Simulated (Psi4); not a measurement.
ClCs, singlet, at a GFN2-xTB geometry (such geometries of metal compounds can be far from the true shape) (core potentials on Cs), with bond 2-1 at 2.2 times its length.

The Psi4 input:
```
memory 2 GB

molecule {
0 1
  Cs   -0.00000000   -0.00000000   -0.68024263
  Cl    0.00000000    0.00000000    5.65801813
}

set basis def2-sv(p)
set reference uhf
set stability_analysis follow
set scf_type pk

energy('scf')
print_variables()
```

What does this run give for the total energy, dipole moment, number of basis functions, nuclear repulsion energy?


```json
{
  "total_energy": "-479.1896 Eh",
  "dipole_moment": "28.83 D",
  "number_of_basis_functions": "42",
  "nuclear_repulsion_energy": "12.7739 Eh"
}
```
